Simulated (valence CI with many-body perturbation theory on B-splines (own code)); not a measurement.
**Lv84+: calculated level list**

Calculated by configuration interaction combined with many-body perturbation theory (CI+MBPT): four valence electrons over a frozen Dirac-Fock core [Ar] 3d10, radial functions for each j: 11 s, 11 p, 10 d, 8 f, 5 g, 2 h, with the one-electron correlation potential Σ1 (screened to all orders), the two-electron term Σ2, the three-electron term Σ3, Breit, model QED; selected single and double excitations, second order for the rest, scaled by the run's own slope (own B-spline code, finite nucleus).

The last digits are not significant, and no measured levels were compared; by estimate large intervals hold to a few tenths of a per cent, small ones and those within an open d or f shell to about a per cent. Among the levels kept, up to 450 cm⁻¹ of a level comes from second order outside the variational space, and about a tenth of that is noise between levels of different J, which matters for small intervals. The list stops below the first excitations out of the core. The start configuration was taken from a lighter ion of the sequence.

Levels 46 to 90 of 103, with energies above the lowest level, (4s^2 4p1/2^2) J=0. "Leading %" is the weight of the configuration and term that name the level; weights of strongly mixed levels are sums over their largest components and can fall short, so below about 35 % the name and the second component can differ from the true leading terms, or belong to a minority configuration. In the jj column 3d3/2^4 stands for four electrons in 3d with j = 3/2. Lifetimes count E1, E2, E3, M1 and M2 decay at the calculated energies, and are blank where another channel may lead or the interval is too uncertain; long ones can be off by a factor of two.

```csv
No.,Configuration,Term,J,E (× 10³ cm⁻¹),Leading %,Lifetime,g,Leading jj
46,4s 4p2 4d,3D,1,23472,28,17.6 fs,1.055,4s 4p1/2 4p3/2 4d3/2 (99 %)
47,4s 4p2 4d,3D,2,23498,31,13.9 fs,1.328,4s 4p1/2 4p3/2 4d3/2 (96 %)
48,4s 4p2 4d,3D,1,23506,34,17.2 fs,1.348,4s 4p1/2 4p3/2 4d3/2 (99 %)
49,4s 4p2 4d,3F,3,23508,26,17.1 fs,1.137,4s 4p1/2 4p3/2 4d3/2 (99 %)
50,4s2 4p 4d,1P°,1,23518,61,285 fs,1.072,4s^2 4p3/2 4d5/2 (99 %)
51,4s 4p2 4d,3D,1,23702,35,8.81 fs,1.009,4s 4p1/2 4p3/2 4d3/2 (99 %)
52,4s 4p2 4d,3F,2,23718,30,9.00 fs,0.998,4s 4p1/2 4p3/2 4d3/2 (92 %)
53,4s 4p2 4d,3P,0,23742,68,9.74 fs,,4s 4p1/2 4p3/2 4d3/2 (86 %)
54,4s2 4d2,3F,2,24383,63,7.64 fs,0.789,4s^2 4d3/2^2 (91 %)
55,4s2 4d2,3P,0,24528,57,7.57 fs,,4s^2 4d3/2^2 (91 %)
56,4s 4p2 4d,5D,4,24738,46,2.71 ps,1.373,4s 4p1/2 4p3/2 4d5/2 (100 %)
57,4s 4p2 4d,3G,5,24895,65,18.3 ps,1.253,4s 4p1/2 4p3/2 4d5/2 (99 %)
58,4s 4p2 4d,3P,2,24901,35,112 fs,1.364,4s 4p1/2 4p3/2 4d5/2 (99 %)
59,4s 4p2 4d,3F,3,24984,39,232 fs,1.297,4s 4p1/2 4p3/2 4d5/2 (99 %)
60,4s 4p2 4d,3D,3,25046,62,97.5 fs,1.284,4s 4p1/2 4p3/2 4d5/2 (99 %)
61,4s 4p2 4d,3P,1,25067,32,270 fs,1.159,4s 4p1/2 4p3/2 4d5/2 (99 %)
62,4s 4p2 4d,3F,4,25084,38,105 fs,1.150,4s 4p1/2 4p3/2 4d5/2 (97 %)
63,4s 4p2 4d,1D,2,25102,33,88.4 fs,1.090,4s 4p1/2 4p3/2 4d5/2 (98 %)
64,4s 4p2 4d,3D,3,25142,42,21.5 fs,1.233,4s 4p1/2 4p3/2 4d5/2 (98 %)
65,4s 4p2 4d,3F,4,25175,62,36.5 fs,1.181,4s 4p1/2 4p3/2 4d5/2 (96 %)
66,4s 4p2 4d,3D,1,25191,36,46.5 fs,0.958,4s 4p1/2 4p3/2 4d5/2 (97 %)
67,4p3 4d,3D°,2,25205,30,55.3 fs,1.028,4p1/2^2 4p3/2 4d3/2 (92 %)
68,4p3 4d,3P°,0,25260,62,45.9 fs,,4p1/2^2 4p3/2 4d3/2 (94 %)
69,4s 4p2 4d,3S,1,25286,29,54.4 fs,1.290,4s 4p1/2 4p3/2 4d5/2 (98 %)
70,4s 4p2 4d,3P,0,25288,54,160 fs,,4s 4p1/2 4p3/2 4d5/2 (97 %)
71,4p3 4d,3D°,1,25301,35,38.0 fs,1.064,4p1/2^2 4p3/2 4d3/2 (97 %)
72,4s 4p2 4d,3D,2,25305,39,27.8 fs,1.159,4s 4p1/2 4p3/2 4d5/2 (96 %)
73,4p3 4d,3F°,3,25310,27,29.4 fs,1.058,4p1/2^2 4p3/2 4d3/2 (97 %)
74,4s 4p2 4d,1F,3,25319,46,27.5 fs,1.064,4s 4p1/2 4p3/2 4d5/2 (96 %)
75,4s 4p2 4d,3P,2,25342,44,22.5 fs,1.181,4s 4p1/2 4p3/2 4d5/2 (97 %)
76,4s 4p 4d2,5G°,2,25698,51,48.2 fs,0.543,4s 4p1/2 4d3/2^2 (96 %)
77,4s 4p 4d2,3G°,3,25848,26,48.2 fs,0.970,4s 4p1/2 4d3/2^2 (98 %)
78,4s2 4d2,3F,3,25889,44,32.7 fs,1.022,4s^2 4p3/2 4f5/2 (54 %)
79,4s2 4d2,1G,4,25906,36,27.5 fs,1.030,4s^2 4p3/2 4f5/2 (50 %)
80,4s2 4p 4f,3F,2,25973,29,30.5 fs,0.992,4s^2 4p3/2 4f5/2 (55 %)
81,4s 4p 4d2,3P°,0,25994,52,15.7 fs,,4s 4p1/2 4d3/2^2 (94 %)
82,4s2 4d2,3F,3,26050,50,24.1 fs,1.024,4s^2 4d3/2 4d5/2 (50 %)
83,4s2 4p 4f,3D,1,26053,54,31.4 fs,0.939,4s^2 4p3/2 4f5/2 (54 %)
84,4s2 4d2,3P,1,26069,52,25.4 fs,1.031,4s^2 4d3/2 4d5/2 (52 %)
85,4s2 4d2,3P,2,26078,27,25.2 fs,1.051,4s^2 4d3/2 4d5/2 (53 %)
86,4s 4p 4d2,3D°,1,26082,29,14.3 fs,0.914,4s 4p1/2 4d3/2^2 (99 %)
87,4s 4p 4d2,3D°,1,26100,31,12.1 fs,0.931,4s 4p1/2 4d3/2^2 (97 %)
88,4s 4p 4d2,3D°,2,26142,28,9.16 fs,1.118,4s 4p1/2 4d3/2^2 (96 %)
89,4s2 4d2,1G,4,26194,36,30.6 fs,1.055,4s^2 4d3/2 4d5/2 (47 %)
90,4s2 4p 4f,3G,5,26523,99,937 fs,1.186,4s^2 4p3/2 4f7/2 (99 %)
```

Where two levels of one J and parity lie close, their mixing, g and order are uncertain.

Cost: the run behind this needed 2.3 min (wall time) on one thread of AMD EPYC 7R43 (Zen 3). The host was shared with other jobs, which can slow a run.
